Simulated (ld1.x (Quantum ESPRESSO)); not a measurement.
americium (Am) PAW: all-electron and pseudo phase curves

Am (Z = 95), PAW, made with ld1.x (Quantum ESPRESSO) 7.5 (PBE, scalar-relativistic). Core [Xe] 4f14 5d10, reference 5f7 6s2 6p6 6d0 7s2 7p0. Waves: 6s (bound): rcut 2.40, rcutus 2.60 bohr; 7s (bound): rcut 2.40, rcutus 2.60 bohr; 6p (bound): rcut 2.40, rcutus 2.55 bohr; 7p (bound, empty): rcut 2.40, rcutus 2.55 bohr; 6d (bound, empty): rcut 2.10, rcutus 2.60 bohr; 6d channel at 0.45 Ry: rcut 2.10, rcutus 2.60 bohr; 5f (bound): rcut 1.10, rcutus 1.40 bohr; 5f channel at 0.3 Ry: rcut 1.10, rcutus 1.40 bohr. Local part: all-electron potential smoothed inside 1.75 bohr (lloc = -1). Core correction: Bessel-smoothed model core inside 1.40 bohr. Augmentation charge: PSQ, radius 0.95 bohr.

The phase is arctan(r·u′/u) with u = r·R(r), unwrapped; energies in Ry, scanned from -6 to 5 Ry. A pole is an energy at which the radial function vanishes at the test radius. The pseudo phase is shifted by a multiple of π to meet the all-electron one at the reference energy, and phase errors are pseudo minus all-electron; the curves can meet again beyond the range given. Levels narrower than the energy grid can be missing from the lists of poles.

Task: For each channel, where are the poles, and over which energies does the pseudopotential scatter like the atom?

Result:

```
channel  radius (bohr)  reference energy (Ry)  poles, all-electron      poles, pseudo  unbroken range about the reference energy with phases within 0.05 rad  phase error 1 Ry above the reference energy (rad)
      s           2.87                  -0.28          -3.67, 2.95  -3.67, 0.32, 3.74                                                              below 0.0                                             -2.948
      p           2.87                  -0.07                -1.39        -1.39, 4.12                                                              below 1.4                                             -0.007
      d           2.87                  -0.09                 1.19               1.19                                                              below 3.3                                             -0.000
      f           2.87                  -0.19          -0.07, 4.49        -0.07, 4.48                                                        the whole range                                             -0.000
```

The ghost test of this file was not conclusive. Its overlap operator is not positive definite in a basis up to 400 Ry (lowest eigenvalue p -0.03), so the file is unfit for use: the generalised eigenproblem breaks down once the basis is large enough, and its test numbers describe a broken file.

Phases in the d channel:

| E (Ry) | all-electron | pseudo |
| --- | --- | --- |
| -6.00 | 1.425 | 1.425 |
| -5.74 | 1.421 | 1.421 |
| -5.48 | 1.418 | 1.417 |
| -5.22 | 1.413 | 1.413 |
| -4.96 | 1.409 | 1.409 |
| -4.70 | 1.404 | 1.404 |
| -4.44 | 1.399 | 1.399 |
| -4.18 | 1.393 | 1.393 |
| -3.92 | 1.387 | 1.387 |
| -3.66 | 1.379 | 1.379 |
| -3.40 | 1.371 | 1.371 |
| -3.14 | 1.362 | 1.362 |
| -2.88 | 1.351 | 1.351 |
| -2.62 | 1.339 | 1.338 |
| -2.36 | 1.323 | 1.323 |
| -2.10 | 1.305 | 1.305 |
| -1.84 | 1.281 | 1.281 |
| -1.58 | 1.251 | 1.251 |
| -1.32 | 1.208 | 1.208 |
| -1.06 | 1.146 | 1.145 |
| -0.80 | 1.042 | 1.042 |
| -0.54 | 0.843 | 0.843 |
| -0.28 | 0.372 | 0.372 |
| -0.02 | -0.519 | -0.519 |
| 0.24 | -1.096 | -1.096 |
| 0.50 | -1.337 | -1.337 |
| 0.76 | -1.458 | -1.458 |
| 1.02 | -1.534 | -1.534 |
| 1.28 | -1.587 | -1.587 |
| 1.54 | -1.630 | -1.631 |
| 1.80 | -1.668 | -1.669 |
| 2.06 | -1.705 | -1.707 |
| 2.32 | -1.744 | -1.747 |
| 2.58 | -1.788 | -1.793 |
| 2.84 | -1.842 | -1.853 |
| 3.10 | -1.916 | -1.939 |
| 3.36 | -2.027 | -2.080 |
| 3.62 | -2.215 | -2.354 |
| 3.88 | -2.576 | -2.951 |
| 4.14 | -3.216 | -3.740 |
| 4.40 | -3.826 | -4.172 |
| 4.66 | -4.156 | -4.373 |
| 4.92 | -4.328 | -4.484 |

Cost: the run behind this took 4.2 s on one thread (processor not recorded).
